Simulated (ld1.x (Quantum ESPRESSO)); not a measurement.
## What the settings do to the ultrasoft potential of cadmium (Cd)

Base potential:

ld1.x (Quantum ESPRESSO) 7.5 input, shortened:

```
&input
   title='Cd', zed=48., rel=1, dft='PZ', iswitch=3,
   config='[Kr] 4d10 4f-2 5s1.5 5p0'
 /
 &inputp
   pseudotype=3, tm=.true., lloc=-1, rcloc=1.15,
   nlcc=.true., new_core_ps=.true., rcore=0.65
 /
8
4S  1  0   2.00   0.00  1.30  1.55  0.0
5S  2  0   1.50   0.00  1.30  1.55  0.0
4P  2  1   6.00   0.00  1.30  1.40  0.0
5P  3  1   0.00   0.00  1.30  1.40  0.0
4D  3  2  10.00   0.00  1.65  1.90  0.0
4D  3  2   0.00   0.40  1.65  1.90  0.0
4F  4  3  -2.00  -0.10  1.35  1.75  0.0
4F  4  3  -2.00   1.30  1.35  1.75  0.0
 &test
   configts(1)='4s2 4p6 4d10 5s1.5 5p0'
 /
```

All-electron outer shells of the reference configuration (LDA (PZ), scalar-relativistic, ld1.x):

```csv
shell,level (eV),outermost node (bohr),outermost maximum (bohr)
3d,-398.26,–,0.27
4s,-110.13,0.43,0.79
4p,-71.28,0.43,0.84
4d,-16.16,0.42,0.98
5s,-9.59,1.06,2.26
5p,-4.32,1.19,2.98
```

Cutoffs, loose and tight: the cutoffs (Ry, on a coarse ladder) from which the occupation-weighted sum of valence levels, in a spherical-Bessel basis at the reference potential, stays within 10 and 1 mRy of its value at 400 Ry. They do not see the model core or the augmentation charge, which bear on the density cutoff. Test errors are all-electron minus pseudo excitation energies from the reference, over the configurations 4s2 4p6 4d10 5s2 5p0; 4s2 4p6 4d10 5s1 5p0; 4s2 4p6 4d10 5s0 5p0; 4s1 4p6 4d10 5s2 5p0; 4s2 4p6 4d9 5s2 5p0; 4s2 4p6 4d8 5s0 5p0; 4s2 4p6 4d10 5s1 5p1 (two spin-polarised tests are not counted in the largest error). A dash means not determined; rows that change the core or the reference have their own tests.

A true bound ghost makes a file unfit for plane-wave use even where its test errors are small: the radial tests pick states by their node count and pass the ghost by.

Cutoffs are not given where the Bessel-basis levels miss the radial ones by over 6 mRy, ghosts where they miss by over 20 mRy; a channel whose overlap is not positive is not tested.

On the changes marked as counting shells twice: ld1.x takes every shell without a wave as core, so the model core holds the marked electrons as well and exchange and correlation see them twice. This cancels in the reference configuration, but the file is broken for other ones, and its errors say nothing about a proper core correction.

A file whose overlap is not positive is unfit for use, and its test errors describe a broken file.

| change | outcome | cutoff, loose | cutoff, tight | bound ghosts | largest test error (meV) |
| --- | --- | --- | --- | --- | --- |
| base | generated, overlap not positive | – | – | not determined (overlap not positive) | -3759 |
| functional PBE; added wave 4f channel at -0.1 Ry: rc 1.75 bohr; removed wave 4f channel at -0.1 Ry: rcut 1.35, rcutus 1.75 bohr; removed wave 4f channel at 1.3 Ry: rcut 1.35, rcutus 1.75 bohr | generated, overlap not positive | – | – | not determined (overlap not positive) | -3613 |
| augmentation PSQ, radius 1.35 bohr | failed: chargeps: negative rho | – | – | – | – |
| waves 4s (bound): rcut 1.26, rcutus 1.34 bohr; 5s (bound): rcut 1.26, rcutus 1.34 bohr | failed: chargeps: negative rho | – | – | – | – |
| waves 4p (bound): rcut 1.30, rcutus 1.96 bohr; 5p (bound): rcut 1.30, rcutus 1.96 bohr | generated, overlap not positive | – | – | not determined (overlap not positive) | -4261 |
| type TM; waves now 4p (bound): rc 1.40 bohr; 4d (bound): rc 1.90 bohr; 4f channel at -0.1 Ry: rc 1.75 bohr; 4s (bound): rc 1.55 bohr; local potential the s channel (5s counted twice) | generated, misses its reference levels by 3.43 eV | 70 Ry | 110 Ry | f | -12914 |
| waves 4d (bound): rcut 1.65, rcutus 2.70 bohr; 4d channel at 0.4 Ry: rcut 1.65, rcutus 2.70 bohr | failed: chargeps: negative rho | – | – | – | – |
| local potential all-electron potential smoothed inside 1.14 bohr (lloc = -1) | generated, overlap not positive | – | – | not determined (overlap not positive) | -3759 |
| local potential all-electron potential smoothed inside 1.10 bohr (lloc = -2) | failed: chargeps: negative rho | – | – | – | – |
| wave 4f channel at -0.1 Ry: rcut 1.35, rcutus 1.75 bohr becomes 4f channel at 0.33 Ry: rcut 1.35, rcutus 1.75 bohr | generated, overlap not positive | – | – | not determined (overlap not positive) | -3759 |
| waves 4f channel at -0.1 Ry: rcut 1.35, rcutus 1.76 bohr; 4f channel at 1.3 Ry: rcut 1.35, rcutus 1.76 bohr | generated, overlap not positive | – | – | not determined (overlap not positive) | -3759 |
| core [Ar] 3d10 4s2, valence charge 18; reference 4p6 4d10 5s2 5p0; waves now 5s (bound): rcut 1.65, rcutus 1.75 bohr; 5s channel at 1.1 Ry: rcut 1.65, rcutus 1.75 bohr; 4p (bound): rcut 1.65, rcutus 2.05 bohr; 5p (bound): rcut 1.65, rcutus 2.05 bohr; 4d (bound): rcut 1.75, rcutus 1.85 bohr; 4d channel at 0.4 Ry: rcut 1.75, rcutus 1.85 bohr; 4f channel at -0.1 Ry: rcut 1.45, rcutus 1.85 bohr; 4f channel at 1.3 Ry: rcut 1.45, rcutus 1.85 bohr; local potential all-electron potential smoothed inside 1.35 bohr (lloc = -2); core correction none | failed: chargeps: negative rho | – | – | – | – |

Task: What comes out with this change to the base: reference 4s2 4p6 4d10 5s1.75 5p0.25?

Result: outcome: generated, overlap not positive; bound ghosts: not determined (overlap not positive); largest test error (meV): +3392 over the solved tests; test run stopped at test 7 of 9 (negative rho). A file whose overlap is not positive is unfit for use, and its test errors describe a broken file.

Timing: 13 timed runs behind this (5 unconverged or failed) lasted 0.14 to 3.6 s of wall time each (median 2.3 s), on one thread (processor not recorded).
